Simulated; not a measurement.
Total energies of GaH2(CH2SiH3) (CH₇GaSi) from the program at PBE-D4/def2-TZVP, gas phase (1 Eh = 27.2114 eV = 2625.5 kJ/mol). The reference geometry is relaxed at PBE0-D4/def2-SVP.

Cartesian coordinates in Å:
```
Ga -1.628 0.713 -0.319
H -1.699 1.876 -1.374
H -2.666 0.635 0.859
C -0.202 -0.638 -0.452
Si 1.343 -0.164 0.504
H -0.567 -1.600 -0.054
H 0.079 -0.777 -1.510
H 1.895 1.134 -0.003
H 1.025 0.018 1.956
H 2.421 -1.197 0.393
```

| state | geometry | energy (Eh) |
| --- | --- | --- |
| charge 0 singlet | reference | -2256.15669 |
| charge 1 doublet | reference | -2255.79879 |
| free Ga atom (doublet) | – | -1924.51515 |
| free H atom (doublet) | – | -0.49962 |
| free C atom (triplet) | – | -37.79597 |
| free Si atom (triplet) | – | -289.22285 |

(1) Work out the vertical ionisation energy to the doublet.

(2) What is the binding energy per atom against free atoms?

(1) E(charge 1 doublet) − E(charge 0 singlet) = -2255.79879 − (-2256.15669) = 0.35790 Eh = 9.74 eV. For comparison, −ε of the highest occupied level is 6.84 eV at this level, 2.90 eV less.

(2) Atoms: 1 × (-1924.51515) + 7 × (-0.49962) + 1 × (-37.79597) + 1 × (-289.22285) = -2255.03131 Eh. Binding: -2255.03131 − (-2256.15669) = 1.12538 Eh = 30.62 eV, or 3.06 eV for each of 10 atoms (no zero-point energy, no counterpoise term).

At PBE-D4/def2-TZVP the gap within one spin of the charge 1 doublet nearly closes, so an electron or hole may be smeared out by delocalisation error.

Cost: of two timed runs behind this (PBE-D4/def2-TZVP single point; inputs of 10 atoms), the shorter took 1.2 s of wall time and the longer 2.8 s, on 4 threads of Arm Neoverse V2. Launch command: `dft run in.yaml --threads 4 --pin off --events-out ev --progress --plain --max-ram 3916MiB`. The hosts were shared with other jobs. The program was a development build.
